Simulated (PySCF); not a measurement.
A GIAO shielding run with PySCF 2.14.0 with density-fitted response routines (density fitting, non-relativistic, gas phase) on `C=C(C)[C@@]1(CF)C[SiH2]1`, C$_{6}$H$_{11}$FSi:

```
$ OMP_NUM_THREADS=1 python probes_run.py task.json out

{"job": {"kind": "nmr", "xc": "PBE0", "basis": "pcSseg-1"}, "charge": 0, "multiplicity": 1}
C      0.164981    -0.277499     2.158845
C      0.529696    -0.103254     0.891079
C      1.989934    -0.052869     0.542054
C     -0.431257     0.010560    -0.225231
C     -1.876053    -0.188933     0.174247
F     -2.683570    -0.246552    -0.942533
C     -0.254198     1.172870    -1.232689
Si    -0.009246    -0.507906    -2.024383
H     -0.857954    -0.331006     2.483575
H      0.903581    -0.372981     2.936983
H      2.282152    -0.967644     0.027850
H      2.216615     0.784663    -0.112679
H      2.590916     0.038994     1.442758
H     -2.023419    -1.135005     0.704854
H     -2.255330     0.643091     0.780741
H     -1.160751     1.729374    -1.429325
H      0.578258     1.837855    -1.051499
H     -1.063441    -1.083056    -2.830164
H      1.349281    -0.941452    -2.301943
```

Hardware: 1 thread of an Arm Neoverse N1, shared host. The job also computes population analyses, field gradients, ring-centre shieldings.

**Question.** How large is the calculation?

**Answer.** 70 electrons, 198 basis functions and 1046 auxiliary functions.

**Question.** How long does it take, and how much memory does it need?

**Answer.** 70 s of wall time, with 14 SCF cycles and 4 response iterations; peak memory 0.89 GiB. Times on a shared host scatter by some tens of per cent.
